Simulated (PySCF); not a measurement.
Z-matrix (Å, degrees):
```
Si
H 1 1.4862
H 1 1.4863 2 109.37
C 1 1.7908 2 121.41 3 149.40
H 4 1.0788 1 133.25 2 -72.74
Si 4 1.7358 5 135.32 1 -179.80
H 1 1.5891 2 103.93 3 -110.49
```
Charge 0, multiplicity 1.

Estimate the HOMO–LUMO gap, LUMO, HOMO, dipole moment and total energy that PySCF 2.14.0 with PBE0-D3(BJ)/def2-TZVP returns for this input.


```json
{
  "HOMO–LUMO gap": "5.57 eV",
  "LUMO": "-1.32 eV",
  "HOMO": "-6.89 eV",
  "dipole_moment": "0.42 D",
  "total_energy": "-619.1616 Ha"
}
```
